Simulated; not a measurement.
Consider the redistribution: `CB(F)O[SiH3]` + `B[SiH](O)[SiH3]` → `BB(C)F` + `O[SiH]([SiH3])O[SiH3]`.

Computed with an electronic-structure code on PBE0-D4/def2-TZVP structures; ΔE is electronic, products minus reactants. CCSD(T)/CBS adds triple-zeta CCSD(T) − MP2 to the extrapolated MP2 energy (def2 sets, frozen cores). DFT in def2-TZVPP. B3LYP here is the variant with VWN-RPA as its local correlation; programs differ in this. One conformer a species, not always the lowest.

`CB(F)O[SiH3]`:

Cartesian coordinates in Å:
```
C -1.653 0.966 -0.792
B -0.628 -0.079 -0.255
F -0.959 -1.381 -0.260
O 0.591 0.256 0.221
Si 1.830 -0.661 0.835
H -2.590 0.901 -0.230
H -1.911 0.742 -1.832
H -1.280 1.988 -0.736
H 1.378 -1.389 2.046
H 2.914 0.284 1.187
H 2.308 -1.626 -0.185
```

`B[SiH](O)[SiH3]`:

Cartesian coordinates in Å:
```
B -1.594 -1.037 0.641
Si -0.455 0.561 0.350
O -1.137 1.639 -0.709
Si 1.590 -0.291 -0.477
H -2.535 -1.310 -0.042
H -1.270 -1.815 1.492
H -0.112 1.233 1.643
H -0.629 2.422 -0.926
H 1.383 -1.197 -1.639
H 2.456 0.837 -0.924
H 2.304 -1.042 0.591
```

`BB(C)F`:

```xyz
9

B     1.292    0.637   -0.745
B     0.284    0.115    0.494
C    -1.113   -0.551    0.258
F     0.664    0.275    1.770
H     2.105   -0.088   -1.246
H     1.198    1.731   -1.225
H    -1.343   -0.780   -0.784
H    -1.889    0.130    0.631
H    -1.198   -1.470    0.848
```

`O[SiH]([SiH3])O[SiH3]`:

```xyz
13

O    -0.822   -2.213    0.794
Si   -0.988   -0.756    0.054
Si    0.383   -0.618   -1.852
O    -0.612    0.468    1.070
Si    0.360    1.734    1.421
H     0.062   -2.518    1.004
H    -2.433   -0.669   -0.260
H     1.800   -0.898   -1.482
H    -0.039   -1.621   -2.868
H     0.320    0.737   -2.466
H     1.422    1.860    0.386
H     0.991    1.513    2.745
H    -0.443    2.981    1.454
```

```tsv
level	ΔE (kJ/mol)
B3LYP-D4	29.2
ωB97M-V	30.7
PBE-QIDH	34.3
B3LYP	32.5
```

Problem. What does CCSD(T)/CBS give? (Estimate.)

Solution. The calculation gave: +29.9 kJ/mol. The listed levels differ from it by -0.7, 0.8, 4.4, 2.6 kJ/mol.

Largest T1 diagnostic among the species: 0.014.

From BLYP to BHLYP (50 % exact exchange), in def2-TZVPP and without D4, ΔE moves by −5.8 kJ/mol. Leaving LDA and LC-ωPBE aside and taking each functional with its dispersion term where it has one, the values, not all of them listed here, spread over 14.7 kJ/mol, from BHLYP-D4 to PBE-D4. LDA lies +3.6 kJ/mol from PBE without D4.

CCSD(T)/CBS has its own doubt, a few kJ/mol and more with outer-core shells, so smaller differences from it don't rank the levels.

Wall-clock times of runs on species here (9 to 13 atoms): PBE-D4/def2-TZVPP single point (4 runs), 1.9 to 7.5 s each on 2 to 4 threads; LC-wPBE/def2-TZVPP single point (3 runs), 1.9 to 6 s each on 2 threads; B3LYP-D4/def2-TZVPP single point (4 runs), 2.8 to 16 s each on 2 to 4 threads; B97M-V/def2-TZVPP single point (4 runs), 5.5 to 22 s each on 2 to 4 threads; PBE0-D4/def2-TZVP relaxation (4 runs), 20 to 80 s each on 2 to 4 threads, plus one NVIDIA H100 GPU for one of the runs; PBE0-D4/def2-TZVP vibrational analysis (4 runs), 75 s to 2.7 min each on 2 to 4 threads, plus one NVIDIA H100 GPU for one of the runs. They ran on various AMD EPYC and Arm Neoverse processors (where recorded). Some hosts and some GPUs were shared with other jobs. The program was a development build.
